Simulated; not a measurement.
Computed with an electronic-structure code on PBE0-D4/def2-TZVP structures; ΔE is electronic, products minus reactants. CBS: MP2 limit from def2 TZ/QZ plus the TZ coupled-cluster correction, frozen cores. DFT in def2-TZVPP. B3LYP here is the variant with VWN-RPA as its local correlation; programs differ in this. For Ga, Se outer-core shells are correlated without core-valence functions, which leaves a few kJ/mol of doubt a bond. Scalar relativity is left out up to krypton. One conformer a species, not always the lowest.

`CC(N)N[SiH3]` + `[F][Ga]([F])[SeH]` → `C[Se][Ga]([F])[F]` + `NCN[SiH3]`  (substitution at a C–C bond)

`CC(N)N[SiH3]`:

Cartesian coordinates in Å:
```
C 1.061 1.331 -0.257
C -0.108 0.588 0.367
N -0.208 0.953 1.762
N -0.035 -0.851 0.136
Si -0.887 -1.658 -1.118
H 1.126 1.121 -1.325
H 0.960 2.407 -0.109
H 2.001 1.010 0.207
H -1.033 0.924 -0.118
H 0.673 0.787 2.235
H -0.908 0.380 2.218
H 0.835 -1.256 0.452
H -0.711 -3.120 -0.914
H -0.444 -1.337 -2.510
H -2.323 -1.280 -1.027
```

`[F][Ga]([F])[SeH]`:

Z-matrix (Å, degrees):
```
Ga
F 1 1.738
Se 1 2.287 2 122.2
F 1 1.740 2 114.8 3 180.0
H 3 1.470 1 89.9 2 180.0
```

`C[Se][Ga]([F])[F]`:

Cartesian coordinates in Å:
```
C 0.523 -0.304 -1.322
Se -0.172 1.352 -0.524
Ga -0.640 0.494 1.538
F -0.363 -1.192 1.899
F -1.295 1.405 2.867
H -0.200 -1.108 -1.226
H 0.680 -0.070 -2.373
H 1.467 -0.578 -0.858
```

`NCN[SiH3]`:

Cartesian coordinates in Å:
```
N -0.131 0.260 -2.049
C -0.047 -0.508 -0.825
N -0.493 0.297 0.278
Si 0.142 0.209 1.868
H 0.065 -0.317 -2.858
H 0.534 1.023 -2.033
H 0.969 -0.859 -0.580
H -0.663 -1.408 -0.968
H -1.407 0.695 0.121
H -0.181 -1.041 2.622
H -0.414 1.356 2.632
H 1.626 0.291 1.792
```

| level | ΔE (kcal/mol) | difference from CCSD(T)/CBS |
| --- | --- | --- |
| PBE-D4 | 4.1 | -0.8 |
| r2SCAN-D4 | 5.0 | 0.1 |
| PBE0-D4 | 4.8 | -0.1 |
| B3LYP-D4 | 4.0 | -0.9 |
| PBE | 3.7 | -1.2 |
| PBE0 | 4.4 | -0.5 |
| HF/def2-TZVPP | 4.5 | -0.4 |
| MP2/def2-TZVPP | 5.0 | 0.1 |
| CCSD/def2-TZVPP | 5.3 | 0.4 |
| SCS-MP2/def2-QZVPP | 4.3 | -0.6 |
| CCSD(T)/CBS | 4.9 | 0 |

Largest T1 diagnostic among the species: 0.013.

From PBE to PBE0 (25 % exact exchange), in def2-TZVPP and without D4, ΔE moves by +0.7 kcal/mol.

CCSD(T)/CBS has its own doubt, a few kJ/mol and more with outer-core shells, so smaller differences from it don't rank the levels.

Wall times of runs on species here (5 to 15 atoms): PBE-D4/def2-TZVPP single point (4 runs), 2.1 to 3.6 s each on 2 to 4 threads; B3LYP-D4/def2-TZVPP single point (4 runs), 3.6 to 7 s each on 2 to 4 threads; r2SCAN-D4/def2-TZVPP single point (4 runs), 3.7 to 7 s each on 2 to 4 threads; MP2/def2-QZVPP single point (3 runs), 17 to 43 s each on 4 threads; PBE0-D4/def2-TZVP relaxation (4 runs), 26 to 63 s each on 2 to 4 threads; CCSD(T)/def2-TZVPP single point (4 runs), 6 s to 18 min each on 2 to 4 threads, plus one NVIDIA H100 GPU for one of the runs. They ran on various AMD EPYC and Arm Neoverse processors. The hosts and some GPUs were shared with other jobs. The program was a development build.
